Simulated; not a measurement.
## Molecular dynamics of ClF₂H₆NOSi

Input file:

```yaml
crystal:
  periodic: [false, false, false]
  atoms:
    - { symbol: Si, position_ang: [-0.948348, 0.74907, -0.812688] }
    - { symbol: Cl, position_ang: [2.050187, 0.575424, -0.818504] }
    - { symbol: F, position_ang: [-0.804682, 0.793579, -2.393829] }
    - { symbol: F, position_ang: [-2.530491, 0.763495, -0.522506] }
    - { symbol: H, position_ang: [-0.402811, 1.898785, -0.090722] }
    - { symbol: H, position_ang: [0.323697, -0.71766, 0.985328] }
    - { symbol: "N", position_ang: [-0.53688, -0.8538, -0.148249] }
    - { symbol: H, position_ang: [1.792625, -0.065526, 0.7439] }
    - { symbol: O, position_ang: [1.249395, -0.536417, 1.58882] }
    - { symbol: H, position_ang: [-1.37236, -1.417568, 0.004991] }
    - { symbol: H, position_ang: [0.09385, -1.353034, -0.777508] }
    - { symbol: H, position_ang: [1.085821, 0.163751, 2.240967] }
basis:
  gaussian: { orbitals: "6-31G*" }
hamiltonian:
  xc: pbe0
md:
  timestep: 0.5
  n_steps: 200
  ensemble: nve
  temperature: 100.0
  initial_velocities: maxwell_boltzmann
  seed: 8302
```

Command:

```bash
$ dft run input.yaml --threads 2 --pin off --max-ram 3072MiB --backend cpu --events-out ev --progress --plain --runs-dir out
```

It starts at the highest image of a converged band, a first-order saddle point between two minima.

Output, in part (one step line in 3, the closing report, with atoms numbered from 0):

```
md step     0: t =     0.00 fs  T =   100.0 K  F+E_penalty+E_count = -29455.33286624 eV  E_kin = 0.129260 eV  conserved = -29455.20360625 eV  (25 SCF iters)
md step     3: t =     1.50 fs  T =    86.2 K  F+E_penalty+E_count = -29455.31469419 eV  E_kin = 0.111455 eV  conserved = -29455.20323953 eV  (23 SCF iters)
md step     6: t =     3.00 fs  T =    73.3 K  F+E_penalty+E_count = -29455.29787525 eV  E_kin = 0.094775 eV  conserved = -29455.20309994 eV  (22 SCF iters)
md step     9: t =     4.50 fs  T =    73.9 K  F+E_penalty+E_count = -29455.29900114 eV  E_kin = 0.095542 eV  conserved = -29455.20345936 eV  (24 SCF iters)
md step    12: t =     6.00 fs  T =    60.3 K  F+E_penalty+E_count = -29455.28118370 eV  E_kin = 0.077900 eV  conserved = -29455.20328348 eV  (23 SCF iters)
md step    15: t =     7.50 fs  T =    47.6 K  F+E_penalty+E_count = -29455.26460847 eV  E_kin = 0.061571 eV  conserved = -29455.20303785 eV  (23 SCF iters)
md step    18: t =     9.00 fs  T =    53.8 K  F+E_penalty+E_count = -29455.27298077 eV  E_kin = 0.069509 eV  conserved = -29455.20347208 eV  (23 SCF iters)
md step    21: t =    10.50 fs  T =    46.1 K  F+E_penalty+E_count = -29455.26293661 eV  E_kin = 0.059640 eV  conserved = -29455.20329695 eV  (26 SCF iters)
md step    24: t =    12.00 fs  T =    36.7 K  F+E_penalty+E_count = -29455.25047116 eV  E_kin = 0.047447 eV  conserved = -29455.20302407 eV  (23 SCF iters)
md step    27: t =    13.50 fs  T =    48.0 K  F+E_penalty+E_count = -29455.26540612 eV  E_kin = 0.062054 eV  conserved = -29455.20335195 eV  (23 SCF iters)
md step    30: t =    15.00 fs  T =    52.8 K  F+E_penalty+E_count = -29455.27176996 eV  E_kin = 0.068313 eV  conserved = -29455.20345710 eV  (25 SCF iters)
md step    33: t =    16.50 fs  T =    44.3 K  F+E_penalty+E_count = -29455.26030499 eV  E_kin = 0.057251 eV  conserved = -29455.20305388 eV  (23 SCF iters)
md step    36: t =    18.00 fs  T =    52.4 K  F+E_penalty+E_count = -29455.27102171 eV  E_kin = 0.067673 eV  conserved = -29455.20334859 eV  (23 SCF iters)
md step    39: t =    19.50 fs  T =    55.7 K  F+E_penalty+E_count = -29455.27539818 eV  E_kin = 0.071949 eV  conserved = -29455.20344962 eV  (24 SCF iters)
md step    42: t =    21.00 fs  T =    44.5 K  F+E_penalty+E_count = -29455.26069182 eV  E_kin = 0.057576 eV  conserved = -29455.20311560 eV  (24 SCF iters)
md step    45: t =    22.50 fs  T =    45.5 K  F+E_penalty+E_count = -29455.26201125 eV  E_kin = 0.058752 eV  conserved = -29455.20325953 eV  (23 SCF iters)
md step    48: t =    24.00 fs  T =    46.4 K  F+E_penalty+E_count = -29455.26354781 eV  E_kin = 0.060041 eV  conserved = -29455.20350695 eV  (25 SCF iters)
md step    51: t =    25.50 fs  T =    29.8 K  F+E_penalty+E_count = -29455.24160569 eV  E_kin = 0.038502 eV  conserved = -29455.20310343 eV  (24 SCF iters)
md step    54: t =    27.00 fs  T =    27.8 K  F+E_penalty+E_count = -29455.23903706 eV  E_kin = 0.035892 eV  conserved = -29455.20314468 eV  (24 SCF iters)
md step    57: t =    28.50 fs  T =    37.9 K  F+E_penalty+E_count = -29455.25249714 eV  E_kin = 0.049031 eV  conserved = -29455.20346627 eV  (24 SCF iters)
md step    60: t =    30.00 fs  T =    34.5 K  F+E_penalty+E_count = -29455.24777981 eV  E_kin = 0.044621 eV  conserved = -29455.20315846 eV  (24 SCF iters)
md step    63: t =    31.50 fs  T =    40.6 K  F+E_penalty+E_count = -29455.25554123 eV  E_kin = 0.052430 eV  conserved = -29455.20311103 eV  (23 SCF iters)
md step    66: t =    33.00 fs  T =    59.6 K  F+E_penalty+E_count = -29455.28058350 eV  E_kin = 0.077101 eV  conserved = -29455.20348207 eV  (27 SCF iters)
md step    69: t =    34.50 fs  T =    62.0 K  F+E_penalty+E_count = -29455.28338731 eV  E_kin = 0.080079 eV  conserved = -29455.20330841 eV  (24 SCF iters)
md step    72: t =    36.00 fs  T =    62.3 K  F+E_penalty+E_count = -29455.28361424 eV  E_kin = 0.080547 eV  conserved = -29455.20306754 eV  (23 SCF iters)
md step    75: t =    37.50 fs  T =    78.5 K  F+E_penalty+E_count = -29455.30491823 eV  E_kin = 0.101448 eV  conserved = -29455.20347001 eV  (23 SCF iters)
md step    78: t =    39.00 fs  T =    80.1 K  F+E_penalty+E_count = -29455.30686393 eV  E_kin = 0.103543 eV  conserved = -29455.20332065 eV  (30 SCF iters)
md step    81: t =    40.50 fs  T =    77.3 K  F+E_penalty+E_count = -29455.30297747 eV  E_kin = 0.099932 eV  conserved = -29455.20304514 eV  (31 SCF iters)
md step    84: t =    42.00 fs  T =    93.1 K  F+E_penalty+E_count = -29455.32372469 eV  E_kin = 0.120399 eV  conserved = -29455.20332567 eV  (30 SCF iters)
md step    87: t =    43.50 fs  T =   104.9 K  F+E_penalty+E_count = -29455.33903059 eV  E_kin = 0.135544 eV  conserved = -29455.20348637 eV  (29 SCF iters)
md step    90: t =    45.00 fs  T =   101.2 K  F+E_penalty+E_count = -29455.33418151 eV  E_kin = 0.130850 eV  conserved = -29455.20333109 eV  (29 SCF iters)
md step    93: t =    46.50 fs  T =    94.2 K  F+E_penalty+E_count = -29455.32548006 eV  E_kin = 0.121717 eV  conserved = -29455.20376298 eV  (29 SCF iters)
md step    96: t =    48.00 fs  T =    65.0 K  F+E_penalty+E_count = -29455.28727781 eV  E_kin = 0.084050 eV  conserved = -29455.20322825 eV  (30 SCF iters)
md step    99: t =    49.50 fs  T =    64.1 K  F+E_penalty+E_count = -29455.28577957 eV  E_kin = 0.082906 eV  conserved = -29455.20287326 eV  (23 SCF iters)
md step   102: t =    51.00 fs  T =   118.5 K  F+E_penalty+E_count = -29455.35696772 eV  E_kin = 0.153203 eV  conserved = -29455.20376495 eV  (30 SCF iters)
md step   105: t =    52.50 fs  T =   148.2 K  F+E_penalty+E_count = -29455.39553102 eV  E_kin = 0.191594 eV  conserved = -29455.20393721 eV  (26 SCF iters)
md step   108: t =    54.00 fs  T =   128.6 K  F+E_penalty+E_count = -29455.36942141 eV  E_kin = 0.166186 eV  conserved = -29455.20323517 eV  (31 SCF iters)
md step   111: t =    55.50 fs  T =   117.0 K  F+E_penalty+E_count = -29455.35443252 eV  E_kin = 0.151298 eV  conserved = -29455.20313446 eV  (24 SCF iters)
md step   114: t =    57.00 fs  T =   125.4 K  F+E_penalty+E_count = -29455.36560692 eV  E_kin = 0.162118 eV  conserved = -29455.20348904 eV  (23 SCF iters)
md step   117: t =    58.50 fs  T =   126.7 K  F+E_penalty+E_count = -29455.36702189 eV  E_kin = 0.163836 eV  conserved = -29455.20318561 eV  (24 SCF iters)
md step   120: t =    60.00 fs  T =   144.4 K  F+E_penalty+E_count = -29455.38972956 eV  E_kin = 0.186666 eV  conserved = -29455.20306342 eV  (31 SCF iters)
md step   123: t =    61.50 fs  T =   187.2 K  F+E_penalty+E_count = -29455.44567986 eV  E_kin = 0.242020 eV  conserved = -29455.20366029 eV  (29 SCF iters)
md step   126: t =    63.00 fs  T =   202.8 K  F+E_penalty+E_count = -29455.46629091 eV  E_kin = 0.262178 eV  conserved = -29455.20411310 eV  (29 SCF iters)
md step   129: t =    64.50 fs  T =   168.6 K  F+E_penalty+E_count = -29455.42100209 eV  E_kin = 0.217878 eV  conserved = -29455.20312410 eV  (30 SCF iters)
md step   132: t =    66.00 fs  T =   180.8 K  F+E_penalty+E_count = -29455.43668763 eV  E_kin = 0.233671 eV  conserved = -29455.20301647 eV  (23 SCF iters)
md step   135: t =    67.50 fs  T =   241.8 K  F+E_penalty+E_count = -29455.51695221 eV  E_kin = 0.312524 eV  conserved = -29455.20442817 eV  (29 SCF iters)
md step   138: t =    69.00 fs  T =   234.0 K  F+E_penalty+E_count = -29455.50624404 eV  E_kin = 0.302457 eV  conserved = -29455.20378706 eV  (29 SCF iters)
md step   141: t =    70.50 fs  T =   193.3 K  F+E_penalty+E_count = -29455.45295560 eV  E_kin = 0.249822 eV  conserved = -29455.20313394 eV  (24 SCF iters)
md step   144: t =    72.00 fs  T =   184.1 K  F+E_penalty+E_count = -29455.44105759 eV  E_kin = 0.238016 eV  conserved = -29455.20304185 eV  (28 SCF iters)
md step   147: t =    73.50 fs  T =   220.8 K  F+E_penalty+E_count = -29455.48857164 eV  E_kin = 0.285362 eV  conserved = -29455.20320929 eV  (30 SCF iters)
md step   150: t =    75.00 fs  T =   276.0 K  F+E_penalty+E_count = -29455.56111528 eV  E_kin = 0.356757 eV  conserved = -29455.20435780 eV  (29 SCF iters)
md step   153: t =    76.50 fs  T =   253.3 K  F+E_penalty+E_count = -29455.53178382 eV  E_kin = 0.327442 eV  conserved = -29455.20434223 eV  (29 SCF iters)
md step   156: t =    78.00 fs  T =   190.0 K  F+E_penalty+E_count = -29455.44786359 eV  E_kin = 0.245538 eV  conserved = -29455.20232555 eV  (23 SCF iters)
md step   159: t =    79.50 fs  T =   234.3 K  F+E_penalty+E_count = -29455.50701521 eV  E_kin = 0.302865 eV  conserved = -29455.20415041 eV  (29 SCF iters)
md step   162: t =    81.00 fs  T =   254.9 K  F+E_penalty+E_count = -29455.53370766 eV  E_kin = 0.329461 eV  conserved = -29455.20424684 eV  (29 SCF iters)
md step   165: t =    82.50 fs  T =   210.7 K  F+E_penalty+E_count = -29455.47559456 eV  E_kin = 0.272367 eV  conserved = -29455.20322757 eV  (30 SCF iters)
md step   168: t =    84.00 fs  T =   193.0 K  F+E_penalty+E_count = -29455.45225611 eV  E_kin = 0.249454 eV  conserved = -29455.20280167 eV  (24 SCF iters)
md step   171: t =    85.50 fs  T =   242.2 K  F+E_penalty+E_count = -29455.51669038 eV  E_kin = 0.313120 eV  conserved = -29455.20357011 eV  (30 SCF iters)
md step   174: t =    87.00 fs  T =   281.1 K  F+E_penalty+E_count = -29455.56814092 eV  E_kin = 0.363292 eV  conserved = -29455.20484847 eV  (30 SCF iters)
md step   177: t =    88.50 fs  T =   219.9 K  F+E_penalty+E_count = -29455.48742322 eV  E_kin = 0.284228 eV  conserved = -29455.20319512 eV  (30 SCF iters)
md step   180: t =    90.00 fs  T =   215.4 K  F+E_penalty+E_count = -29455.48120789 eV  E_kin = 0.278416 eV  conserved = -29455.20279239 eV  (24 SCF iters)
md step   183: t =    91.50 fs  T =   293.1 K  F+E_penalty+E_count = -29455.58381368 eV  E_kin = 0.378895 eV  conserved = -29455.20491886 eV  (26 SCF iters)
md step   186: t =    93.00 fs  T =   276.8 K  F+E_penalty+E_count = -29455.56135448 eV  E_kin = 0.357773 eV  conserved = -29455.20358142 eV  (29 SCF iters)
md step   189: t =    94.50 fs  T =   247.9 K  F+E_penalty+E_count = -29455.52345985 eV  E_kin = 0.320438 eV  conserved = -29455.20302235 eV  (23 SCF iters)
md step   192: t =    96.00 fs  T =   269.1 K  F+E_penalty+E_count = -29455.55115503 eV  E_kin = 0.347803 eV  conserved = -29455.20335182 eV  (24 SCF iters)
md step   195: t =    97.50 fs  T =   306.0 K  F+E_penalty+E_count = -29455.59984632 eV  E_kin = 0.395587 eV  conserved = -29455.20425965 eV  (30 SCF iters)
md step   198: t =    99.00 fs  T =   281.4 K  F+E_penalty+E_count = -29455.56779941 eV  E_kin = 0.363733 eV  conserved = -29455.20406678 eV  (30 SCF iters)
md step   200: t =   100.00 fs  T =   246.2 K  F+E_penalty+E_count = -29455.52088386 eV  E_kin = 0.318289 eV  conserved = -29455.20259452 eV  (27 SCF iters)
Total energy: -29455.52091120 eV, -1082.4704278174 hartree
Atom 0 at    -0.786998     0.824910    -0.826819 Å, force     0.996031     0.187199     0.439886 eV/Å
Atom 1 at     1.829327     0.578649    -0.954692 Å, force    -0.705748     0.144667     0.126303 eV/Å
Atom 2 at    -0.836827     0.811494    -2.402875 Å, force     0.126381     0.219957    -0.614368 eV/Å
Atom 3 at    -2.361531     0.721686    -0.494307 Å, force    -0.277318    -0.247497     0.148568 eV/Å
Atom 4 at    -0.464990     1.976440     0.050213 Å, force     0.164030    -0.224225    -0.315727 eV/Å
Atom 5 at    -0.053118    -0.904084     0.583010 Å, force     0.660236    -0.055705     2.856035 eV/Å
Atom 6 at    -0.448496    -0.941930    -0.316350 Å, force    -0.435219     0.108752    -2.132207 eV/Å
Atom 7 at     1.833918    -0.251760     1.343132 Å, force     0.415293     0.600938    -0.329784 eV/Å
Atom 8 at     1.223500    -0.550950     2.024032 Å, force    -0.741815    -0.933275     0.057803 eV/Å
Atom 9 at    -1.295463    -1.505877    -0.370538 Å, force     0.064035    -0.252493     0.177441 eV/Å
Atom 10 at     0.351300    -1.317283    -0.847573 Å, force    -0.441160     0.076265    -0.393702 eV/Å
Atom 11 at     1.025197     0.190476     2.599175 Å, force     0.175253     0.375417    -0.020247 eV/Å
Dipole moment:    -0.644952    -0.555437     0.616531 e Å
```

The run went to its last step. The conserved energy stayed within 0.13 meV per atom of its start (net change 0.084 meV per atom), so the integration is sound. The kinetic energy rose, since the run started high on the potential surface and went downhill. It ends in pieces (ClF2H4NSi + H2O), so much of that is their flight and rotation, not heat. A run of 0.1 ps of so small a system gives no equilibrium averages. The orbitals stay closed-shell, which can raise the energy where a bond breaks towards radicals; this wasn't checked here.

Between its relaxed ends the band would form Cl2–H8, H6–O9 and break Si1–Cl2, H6–N7, H8–O9. These pairs go: Cl2–H8 1.71 → 2.44 Å, H6–O9 1.12 → 1.96 Å, Si1–Cl2 3.00 → 2.63 Å, H6–N7 1.43 → 0.98 Å, H8–O9 1.11 → 0.96 Å. In the last frame they stand as before the step (other bonds may differ from the relaxed reactants and products). It ends as ClF2H4NSi + H2O. Pairs count as bonded within 1.25 times the sum of covalent radii (0.12 Å more for H–H).

Last frame:

```xyz
12
Properties=species:S:1:pos:R:3
Si -0.787 0.825 -0.827
Cl 1.829 0.579 -0.955
F -0.837 0.811 -2.403
F -2.361 0.722 -0.494
H -0.465 1.976 0.050
H -0.053 -0.904 0.583
N -0.449 -0.942 -0.316
H 1.834 -0.252 1.343
O 1.224 -0.551 2.024
H -1.296 -1.506 -0.370
H 0.351 -1.317 -0.848
H 1.025 0.191 2.599
```

Time of the run: 8.6 min on 2 threads of AMD EPYC 7R13 Processor (Zen 3) (shared host), peak memory 0.29 GiB.
